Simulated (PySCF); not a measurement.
Species: `C(P(C)CC#N)P`. The columns A, B, C and D hold Mulliken, IAO, Hirshfeld and ESP-fitted charges (e) of one PBE0/pcSseg-1 density (PySCF), in a shuffled order. Coordinates in Å (PBE0-D3(BJ)/def2-SVP); the density's dipole moment is (0.69, 3.50, 0.80) D.

```csv
atom,x,y,z,A,B,C,D
C1,-0.339,1.551,1.194,-0.244,-0.163,-0.610,-0.495
P2,-0.485,-0.235,0.754,-0.054,+0.169,+0.534,+0.343
C3,1.031,-0.440,-0.298,-0.163,-0.160,-0.621,-0.676
P4,2.579,-0.426,0.750,-0.236,+0.077,+0.175,+0.080
C5,-1.745,-0.048,-0.632,-0.452,-0.089,-0.474,-0.420
C6,-1.910,-1.278,-1.381,+0.377,+0.076,+0.137,+0.077
N7,-2.002,-2.268,-1.974,-0.446,-0.228,-0.250,-0.248
H8,-0.188,2.200,0.316,+0.094,+0.042,+0.138,+0.137
H9,0.516,1.676,1.876,+0.089,+0.043,+0.169,+0.174
H10,-1.246,1.872,1.730,+0.125,+0.048,+0.158,+0.157
H11,1.110,0.386,-1.027,+0.165,+0.038,+0.143,+0.169
H12,0.927,-1.383,-0.858,+0.132,+0.042,+0.166,+0.206
H13,2.423,-1.729,1.313,+0.115,-0.011,-0.011,+0.058
H14,3.479,-0.871,-0.267,+0.085,-0.009,-0.009,+0.053
H15,-2.709,0.231,-0.176,+0.243,+0.067,+0.188,+0.200
H16,-1.450,0.762,-1.321,+0.170,+0.060,+0.170,+0.185
```

**Question.** Which column most likely holds the ESP-fitted charges?

**Answer.** A. Σ q r misses the density's dipole by 0.07 D (A), 1.82 D (B), 2.61 D (D), 2.76 D (C). Charges fitted to the outside potential are the only set here that is tied to the molecule's multipoles.

**Question.** And the Hirshfeld charges?

**Answer.** B. The mean sizes are 0.083 e (B), 0.199 e (A), 0.230 e (D), 0.247 e (C), and Hirshfeld charges are commonly the smallest of these schemes.

As computed, A = ESP-fitted, B = Hirshfeld, C = IAO, D = Mulliken. Hydrogens on carbon: ESP-fitted +0.09 to +0.24, Hirshfeld +0.04 to +0.07, IAO +0.14 to +0.19, Mulliken +0.14 to +0.21 e.

The Hirshfeld scheme divides the density at each point in proportion to the densities of the neutral, spherically averaged free atoms. The Mulliken scheme counts on each atom the diagonal of the density matrix times the overlap matrix over that atom's basis functions.

One conformer (not necessarily the lowest) at the PBE0-D3(BJ)/def2-SVP geometry, without solvent, vibrations or thermal averaging.

Shape of the structure used: `[CH3:1][P:2]([CH2:3][PH2:4])[CH2:5][C:6]#[N:7]`: C1–P2–C3–P4 73°, C1–P2–C5–C6 169°, H–P4–C3–P2 74°, H–P4–C3–P2 169°.

Run time: the PBE0/pcSseg-1 NMR shielding run behind this (16 atoms in its input) took 23 s of wall time on one thread of Arm Neoverse V1, with a peak memory of 0.9 GiB. The host was shared, so the time is rough.
